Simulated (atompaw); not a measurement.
Cutoff test, francium (Fr), PAW (atompaw)

```json
{"Element": "Fr (Z = 87)", "Generator": "atompaw 4.2.0.5", "Type": "PAW", "Functional": "LDA (PW92)", "Relativity": "scalar-relativistic", "Frozen core": "[Rn]", "Valence charge": "1", "Reference configuration": "6d0 7s0 7p1", "Partial waves": "7s (bound, empty): rc 3.00 bohr; 7s channel at 0.1 Ry: rc 3.00 bohr; 7p (bound): rc 3.00 bohr; 7p channel at 0.7 Ry: rc 3.00 bohr; 6d (bound, empty): rc 3.00 bohr; 6d channel at 4.15 Ry: rc 3.00 bohr", "Local potential": "troulliermartins scheme with l = 3 at 0 Ry, radius 3.00 bohr", "Core correction": "smooth core density matched at 2.45 bohr", "Augmentation charge": "sinc compensation charge, radius 2.70 bohr; PAW radius 3.00 bohr; waves and projectors: custom polynom2 7 10 vanderbiltortho"}
```

The pseudo-atom Hamiltonian at the reference potential is diagonalised in spherical Bessel functions j_l(qr) that vanish at 20 bohr, with q² up to the cutoff. All-electron valence levels (Ry): 7s -0.2281, 7p -0.0956, 6d -0.0825.

How do the lowest levels (Ry) of each channel move with the cutoff, and are there ghosts?

```csv
cutoff (Ry),s #1,s #2,s #3,s #4,p #1,p #2,p #3,d #1,d #2,f #1,Σ f·Δε (mRy)
8,-2.3765,-0.2277,-0.0329,0.0999,-1.0083,-0.0944,0.0278,-0.0804,0.0198,0.0411,0.9
10,-2.4052,-0.2278,-0.0330,0.0998,-1.0111,-0.0950,0.0273,-0.0817,0.0190,0.0411,0.3
12,-2.4484,-0.2278,-0.0330,0.0998,-1.0112,-0.0950,0.0272,-0.0821,0.0188,0.0410,0.2
400,-2.5247,-0.2584,-0.2281,-0.0331,-1.0189,-0.0953,0.0271,-0.0824,0.0186,0.0409,0.0
```

Result: ghost states, extra bound levels that the all-electron valence spectrum of the same l lacks: s at -34.4 eV, p at -13.9 eV, s at -3.5 eV (a true bound ghost makes a file unfit for plane-wave use); 10 mRy is reached at 6 Ry and 1 mRy at 8 Ry.

Cost: the atompaw run behind this took 9.6 s (wall time) on one thread (processor not recorded).
